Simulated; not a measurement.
Reactions of F₂H₄O₂Si₂, SMILES `O[Si](F)(F)O[SiH3]`.

Gas-phase electronic energies from the program, PBE0-D4/def2-TZVP geometries. CCSD(T)/CBS adds triple-zeta CCSD(T) − MP2 to the extrapolated MP2 energy (def2 sets, frozen cores). This one scheme is used for every species. Functionals use def2-TZVPP. def2 core potentials past Kr. For Ge, I, Sn outer-core shells are correlated without core-valence functions, which leaves a few kJ/mol of doubt a bond. Scalar relativity is left out up to krypton. One conformer a species, not always the lowest.

```
                                                                             reaction  HF/CBS(def2) (eV)  MP2/CBS(def2) (eV)  PBE0-D4 (eV)  CCSD(T)/CBS(def2) (eV)
                             `O[Si](F)(F)O[SiH3]` + HCl → `F[Si](F)(Cl)O[SiH3]` + H₂O               0.31                0.13          0.14                    0.18
     `O[Si](F)(F)O[SiH3]` + `[OH][SnH2][OH]` → `[OH][SnH2][O][SiH3]` + `O[Si](O)(F)F`               0.04                0.00          0.01                    0.00
                                          `O[Si](F)(F)O[SiH3]` → `O[SiH](O)[SiH](F)F`               2.13                1.82          1.60                    1.78
                    `O[Si](F)(F)O[SiH3]` + silanol → `O[Si](F)(O[SiH3])O[SiH3]` + H–F               0.26                0.16          0.18                    0.17
              `O[Si](F)(F)O[SiH3]` + `O[SiH](O)O` → `O[SiH](O)O[Si](O)(F)F` + silanol               0.04               -0.04         -0.06                   -0.05
                               `O[Si](F)(F)O[SiH3]` + HI → `[SiH3]I` + `O[Si](O)(F)F`               0.41                0.13          0.11                    0.20
`O[Si](F)(F)O[SiH3]` + `[F][Al]([F])[SH]` → `O[Si](F)(F)F` + `[F][Al]([SH])[O][SiH3]`               0.03                0.05          0.06                    0.05
    `O[Si](F)(F)O[SiH3]` + `[BH2][GeH2][Cl]` → `B[Si](O)(F)F` + `[SiH3][O][GeH2][Cl]`               1.16                1.08          1.04                    1.08
                                           `O[Si](F)(F)O[SiH3]` → `O[SiH2]O[SiH](F)F`               0.08               -0.01          0.04                    0.02
                             `O[Si](F)(F)O[SiH3]` + CH₃OH → `CO[Si](O)(F)F` + silanol               0.26                0.18          0.18                    0.19
```

Largest T1 diagnostic: 0.014, for `[OH][SnH2][OH]`.

Wall times of runs on species here (2 to 14 atoms): PBE0-D4/def2-TZVPP single point (24 runs), 0.15 to 4.9 s each on 2 to 4 threads, plus one NVIDIA H100 GPU for 2 of the runs; PBE0-D4/def2-TZVP relaxation (24 runs), 0.65 s to 6.1 min each on 2 to 4 threads, plus one NVIDIA H100 GPU for 3 of the runs; CCSD(T)/def2-TZVPP single point (24 runs), 0.25 s to 3.2 min each on 2 to 4 threads, plus one NVIDIA H100 GPU for 3 of the runs; PBE0-D4/def2-TZVP vibrational analysis (20 runs), 0.8 s to 2.7 min each on 2 to 4 threads. They ran on various AMD EPYC, Arm Neoverse and Intel Xeon processors (where recorded). Some hosts and some GPUs were shared, so the times are rough. The program was a development build.
